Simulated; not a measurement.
Species: CH4BO2, charge 0, multiplicity 2. It need not be the lowest isomer of its formula. SMILES: COB[O]
Structure (B3LYP-D3(BJ)/def2-TZVP minimum search):
```
O
B 1 1.3524
O 2 1.3335 1 127.69
C 1 1.4326 2 119.97 3 0.00
H 4 1.0876 1 107.16 2 -180.00
H 4 1.0915 5 109.48 1 120.12
H 4 1.0915 5 109.48 6 119.77
H 2 1.2088 3 111.79 1 -180.00
```
Charge 0, spin multiplicity 2.

Quantity: atomisation energy (electronic, to ground-state atoms), in kcal/mol. Valence correlation only, unless marked. Open shells are spin-unrestricted. Spin-orbit coupling is left out. No relativistic terms. The coupled-cluster limit lacks core correlation, which all-electron functionals hold. Basis-set limits of correlation are two-point, X^-3; Hartree-Fock from the larger set (for Q and 5 zeta extrapolated as (X+1)exp(-9√X)).

| level | program | atomisation energy (kcal/mol) | minus last row |
|---|---|---|---|
| HF/STO-3G | unnamed code | 653.2 | -91.4 |
| HF/CBS(cc-pVQZ,cc-pV5Z) | unnamed code | 555.2 | -189.4 |
| PBE/def2-TZVPD | unnamed code | 767.6 | 23.0 |
| PBE-D3(BJ)/def2-TZVPD | unnamed code + dftd3 | 770.1 | 25.5 |
| PBE0/def2-SVP | unnamed code | 757.7 | 13.1 |
| PBE0-D3(BJ)/def2-TZVP | unnamed code + dftd3 | 750.8 | 6.2 |
| PBE0-D4/def2-TZVP | unnamed code + dftd4 | 750.7 | 6.1 |
| PBE0/def2-TZVP | unnamed code | 748.7 | 4.1 |
| PBE0/def2-TZVPD | unnamed code | 748.4 | 3.8 |
| RPA@PBE/cc-pVQZ | unnamed code | 703.8 | -40.8 |
| MP2/6-31G | unnamed code | 629.9 | -114.7 |
| CCSD/STO-3G | unnamed code | 736.4 | -8.2 |
| CCSD/cc-pVTZ | unnamed code | 716.7 | -27.9 |
| CCSD/cc-pV5Z | unnamed code | 729.6 | -15.0 |
| CCSD(T)/CBS(cc-pVQZ,cc-pV5Z) | unnamed code | 744.6 | 0.0 |
